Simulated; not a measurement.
Cm37+, 59 electrons, occupied as [Kr] 4d10 4f13. Calculated with a radial shooting solver on a logarithmic mesh with Libxc functionals: Dirac Kohn-Sham, PBE, spin-unpolarised, spherical densities, point nucleus; open shells are shared between the two j in proportion to 2j + 1.

Unscreened Slater integrals over Kohn-Sham orbitals (eV). Large and small components are both included. Empty in this configuration: 5s1/2.

integral,value
"F0(4f7/2,4f7/2)",79.002
"F2(4f7/2,4f7/2)",41.625
"F4(4f7/2,4f7/2)",27.102
"F6(4f7/2,4f7/2)",19.808
"F0(4f7/2,4f5/2)",79.565
"F2(4f7/2,4f5/2)",41.838
"F4(4f7/2,4f5/2)",27.222
"G2(4f7/2,4f5/2)",41.375
"G4(4f7/2,4f5/2)",26.934
"G6(4f7/2,4f5/2)",19.683
"F0(4f7/2,4d5/2)",75.954
"F2(4f7/2,4d5/2)",37.849
"F4(4f7/2,4d5/2)",24.561
"G1(4f7/2,4d5/2)",39.811
"G3(4f7/2,4d5/2)",27.081
"G5(4f7/2,4d5/2)",19.777
"F0(4f7/2,4d3/2)",77.203
"F2(4f7/2,4d3/2)",38.670
"G3(4f7/2,4d3/2)",27.916
"G5(4f7/2,4d3/2)",20.320
"F0(4f7/2,5s1/2)",52.717
"G3(4f7/2,5s1/2)",6.1016
"F0(4f5/2,4f5/2)",80.144
"F2(4f5/2,4f5/2)",42.073
"F4(4f5/2,4f5/2)",27.359
"F0(4f5/2,4d5/2)",76.438
"F2(4f5/2,4d5/2)",37.862
"F4(4f5/2,4d5/2)",24.497
"G1(4f5/2,4d5/2)",39.361
"G3(4f5/2,4d5/2)",26.791
"G5(4f5/2,4d5/2)",19.569
"F0(4f5/2,4d3/2)",77.718
"F2(4f5/2,4d3/2)",38.718
"G1(4f5/2,4d3/2)",41.421
"G3(4f5/2,4d3/2)",27.978
"F0(4f5/2,5s1/2)",52.877
"G3(4f5/2,5s1/2)",5.9728
"F0(4d5/2,4d5/2)",74.386
"F2(4d5/2,4d5/2)",37.918
"F4(4d5/2,4d5/2)",25.695
"F0(4d5/2,4d3/2)",75.500
"F2(4d5/2,4d3/2)",38.349
"G2(4d5/2,4d3/2)",38.025
"G4(4d5/2,4d3/2)",25.778
"F0(4d5/2,5s1/2)",52.208
"G2(4d5/2,5s1/2)",6.5649
"F0(4d3/2,4d3/2)",76.687
"F2(4d3/2,4d3/2)",38.903
"F0(4d3/2,5s1/2)",52.556
"G2(4d3/2,5s1/2)",6.1826
"F0(5s1/2,5s1/2)",44.136

Run time: the run behind this took 0.11 s of wall time on one thread (processor not recorded).
